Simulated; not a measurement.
These are the program with PBE-D3(BJ)/def2-SVP values and carry that method's errors. Isolated molecules, 0 K electronic values unless said otherwise.

Reference species: Si29H36 nanodot (neutral, multiplicity 1).

- LUMO = -2.43 eV
- HOMO–LUMO gap = 3.78 eV
- dipole moment = 0.00 D

After one change: the LUMO increases by 0.04 eV; the HOMO–LUMO gap falls from 3.783 to 3.757 eV; the dipole moment rises by 1.04 D.

Task: What was changed between the two runs? The new species is one of these.
A) Si29H34S (one Si=S double bond)
B) Si29H35-CH3
C) Si29H34O (one Si=O double bond)

Result: B, Si29H35-CH3
